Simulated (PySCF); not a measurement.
These are PBE-D3(BJ)/def2-TZVP // PBE0-D3(BJ)/def2-TZVP run with PySCF values and carry that method's errors.

```python
import json, numpy as np
from pyscf import gto, dft
from fastk import lowrank_exchange
atoms = """
B     -0.870769    -0.561574     0.286479
C     -0.220150     0.715304    -0.088322
Si     1.008591    -0.397219     0.412956
H     -1.874746    -1.181287     0.401413
H     -0.532486     1.685965    -0.451743
H      2.489563    -0.261187     0.510382
"""
def scf(charge, spin, dm0=None):
    mol = gto.M(atom=atoms, basis='def2-tzvp', ecp={}, charge=charge, spin=spin, verbose=4, max_memory=1540)
    mf = dft.KS(mol, xc='pbe').density_fit(auxbasis="def2-universal-jkfit")
    mf.disp = 'd3bj'
    mf.grids.level = 3
    mf.conv_tol = 1e-8
    mf.max_cycle = 60
    mf.kernel(dm0)
    if not mf.converged:
        mf = mf.newton().run(mf.mo_coeff, mf.mo_occ).undo_soscf()
    return mf
mf = scf(0, 0)
lowrank_exchange(mf)  # same exchange matrices as the stock routine, built faster for response steps
e, occ = np.ravel(mf.mo_energy), np.ravel(mf.mo_occ)
ev = 27.211386245988
occupied, empty = np.sort(e[occ > 0]) * ev, np.sort(e[occ == 0]) * ev
print("highest occupied levels (eV):", np.round(occupied[-6:], 3))
print("lowest empty levels (eV):", np.round(empty[:6], 3))
res = dict(converged=bool(mf.converged), energy=mf.e_tot, dispersion=float(mf.get_dispersion()) if mf.do_disp() else 0.0, nlc=bool(mf.do_nlc()), nao=mf.mol.nao, cycles=mf.cycles,
           occupied=occupied[-8:].tolist(), empty=empty[:8].tolist(), dipole=mf.dip_moment().tolist(), s2=float(mf.spin_square()[0]),
           mulliken=mf.mulliken_pop(verbose=3)[1].tolist(), meta_lowdin=mf.mulliken_meta(verbose=3)[1].tolist())
mf.grids = dft.gen_grid.Grids(mf.mol).set(level=1).build()  # coarser grid for the response steps
res["stable_to_uks"] = bool(mf.stability(internal=False, external=True, return_status=True)[3])
json.dump(res, open("result.json", "w"))
```

Output (fastk is a local helper that only speeds up exchange builds; the second block of atomic charges is the meta-Löwdin one):

```
nuclear repulsion = 75.9341457275679
number of shells = 47
number of NR pGTOs = 179
number of NR cGTOs = 117
basis = def2-tzvp
ecp = {}

******** <class 'pyscf.df.df_jk.DFRKS'> ********
method = DFRKS
initial guess = minao
damping factor = 0
level_shift factor = 0
DIIS = <class 'pyscf.scf.diis.CDIIS'>
diis_start_cycle = 1
diis_space = 8
diis_damp = 0
SCF conv_tol = 1e-08
SCF conv_tol_grad = None
SCF max_cycles = 60
direct_scf = False
XC library pyscf.dft.libxc version 7.1.2
    S. Lehtola, C. Steigemann, M. J. T. Oliveira, and M. A. L. Marques,  SoftwareX 7, 1–5 (2018)
XC functionals = pbe
    J. P. Perdew, K. Burke, and M. Ernzerhof,  Phys. Rev. Lett. 77, 3865 (1996)
    J. P. Perdew, K. Burke, and M. Ernzerhof,  Phys. Rev. Lett. 78, 1396 (1997)
    J. P. Perdew, K. Burke, and M. Ernzerhof,  Phys. Rev. Lett. 77, 3865 (1996)
    J. P. Perdew, K. Burke, and M. Ernzerhof,  Phys. Rev. Lett. 78, 1396 (1997)
radial grids:
    Treutler-Ahlrichs [JCP 102, 346 (1995); DOI:10.1063/1.469408] (M4) radial grids

becke partition: Becke, JCP 88, 2547 (1988); DOI:10.1063/1.454033
grids dens level: 3
symmetrized grids: False
small_rho_cutoff = 0
Initial guess from minao.
tot grids = 76768
Calc dispersion correction with DFTD3.
Parameters: xc=pbe, version=d3bj, atm=False
init E= -354.13691089668
  HOMO = -0.283975754347704  LUMO = -0.114572119669372  gap/eV = 4.60971
cycle= 1 E= -353.802859889179  delta_E= 0.334  |g|= 0.661  |ddm|= 2.06
  HOMO = -0.123702260778128  LUMO = -0.0355947583381478  gap/eV = 2.39753
cycle= 2 E= -352.458545589832  delta_E= 1.34  |g|= 1.92  |ddm|= 3.45
  HOMO = -0.205869996781907  LUMO = -0.0687197767197247  gap/eV = 3.73205
cycle= 3 E= -353.933519447396  delta_E= -1.47  |g|= 0.146  |ddm|= 3.17
  HOMO = -0.231733084071859  LUMO = -0.099655907048593  gap/eV = 3.59400
cycle= 4 E= -353.938009324763  delta_E= -0.00449  |g|= 0.122  |ddm|= 0.345
  HOMO = -0.22124989261733  LUMO = -0.0887702338642669  gap/eV = 3.60496
cycle= 5 E= -353.943800717686  delta_E= -0.00579  |g|= 0.0311  |ddm|= 0.151
  HOMO = -0.221419567688276  LUMO = -0.0893317714531499  gap/eV = 3.59429
cycle= 6 E= -353.94405192956  delta_E= -0.000251  |g|= 0.0134  |ddm|= 0.0307
  HOMO = -0.222118486911661  LUMO = -0.0893022605906104  gap/eV = 3.61411
cycle= 7 E= -353.94411672219  delta_E= -6.48e-05  |g|= 0.00318  |ddm|= 0.0155
  HOMO = -0.22197962395424  LUMO = -0.089221336332745  gap/eV = 3.61254
cycle= 8 E= -353.944119573553  delta_E= -2.85e-06  |g|= 0.0006  |ddm|= 0.00286
  HOMO = -0.222025504009775  LUMO = -0.0892345472194158  gap/eV = 3.61343
cycle= 9 E= -353.944119729624  delta_E= -1.56e-07  |g|= 7.72e-05  |ddm|= 0.00077
  HOMO = -0.222018733666804  LUMO = -0.0892290212585642  gap/eV = 3.61339
cycle= 10 E= -353.944119731695  delta_E= -2.07e-09  |g|= 1.36e-05  |ddm|= 9.65e-05
  HOMO = -0.22201967498512  LUMO = -0.0892291925819322  gap/eV = 3.61341
Extra cycle  E= -353.944119731568  delta_E= 1.27e-10  |g|= 2.38e-05  |ddm|= 3.87e-05
converged SCF energy = -353.944119731568
highest occupied levels (eV): [-12.549 -11.308 -10.051  -7.147  -7.025  -6.041]
lowest empty levels (eV): [-2.428 -1.611 -0.956 -0.008  1.038  1.684]
Calc dispersion correction with DFTD3.
Parameters: xc=pbe, version=d3bj, atm=False
Dipole moment(X, Y, Z, Debye):  1.32661,  0.28849,  0.03012
 ** Mulliken atomic charges  **
charge of    0B =     -0.00116
charge of    1C =     -0.18682
charge of    2Si =      0.00038
charge of    3H =      0.04262
charge of    4H =      0.12984
charge of    5H =      0.01514
 ** Mulliken atomic charges  **
charge of    0B =     -0.17586
charge of    1C =     -0.39518
charge of    2Si =      0.41881
charge of    3H =      0.04063
charge of    4H =      0.13739
charge of    5H =     -0.02579
tot grids = 24192
rhf_real2complex: lowest eigs of H = [0.25758058 0.25818615 0.26017589]
<class 'pyscf.df.df_jk.DFRKS'> wavefunction is stable in the real -> complex stability analysis
rhf_external: lowest eigs of H = [0.09834098 0.099712   0.11668931]
<class 'pyscf.df.df_jk.DFRKS'> wavefunction is stable in the RHF/RKS -> UHF/UKS stability analysis
```

Cost: very roughly 15 core-seconds.
